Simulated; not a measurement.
Isolated molecules relaxed with PBE0-D4/def2-TZVP; ΔE leaves out vibrations. CCSD(T)/CBS is the MP2 limit (def2-TZVPP, def2-QZVPP) plus CCSD(T) − MP2 in def2-TZVPP, frozen cores. This one scheme is used for every species. Functionals use def2-TZVPP. def2 core potentials past Kr. For In outer-core shells are correlated without core-valence functions, which leaves a few kJ/mol of doubt a bond. One conformer a species, not always the lowest. Close contacts that the SMILES don't draw, and that count in the energies: S···B 2.09 Å in `B[SiH](F)[S][InH2]`.

`B[SiH](F)BO` + `[SH][InH2]` → `B[SiH](F)[S][InH2]` + `BO`  (cleavage of the Si–B bond)

```
             level  ΔE (kJ/mol)
          BHLYP-D4       -114.2
SCS-MP2/def2-TZVPP       -139.2
```

Problem. What does CCSD(T)/CBS give? (Estimate.)

Solution. The program gave: -143.7 kJ/mol. The listed levels differ from it by 29.5, 4.5 kJ/mol.

Largest T1 diagnostic among the species: 0.015.

At CCSD(T), def2-SVP lies +15.1 kJ/mol from the extrapolated value and def2-TZVPP +7.9 kJ/mol. The D4 term adds −12.7 kJ/mol with B3LYP and −6.4 kJ/mol with PBE0; it sums over pairs of atoms, weighted by their polarisabilities, and B3LYP, whose exchange is more repulsive, gets the larger term.

CCSD(T)/CBS has its own doubt, a few kJ/mol and more with outer-core shells, so smaller differences from it don't rank the levels.

B3LYP here is the variant with VWN-RPA as its local correlation; programs differ in this.

Wall times of runs on species here (5 to 10 atoms): PBE0-D4/def2-TZVPP single point (4 runs), 0.65 to 4.8 s each; CCSD(T)/def2-SVP single point (4 runs), 0.3 to 7.5 s each; PBE0-D4/def2-TZVP relaxation (4 runs), 3.9 s to 1.7 min each; PBE0-D4/def2-TZVP vibrational analysis (4 runs), 13 s to 3.6 min each. They ran on 2 to 4 threads of Arm Neoverse V2 or Intel Xeon Platinum 8175M (where recorded). Some hosts were shared with other jobs. The program was a development build.
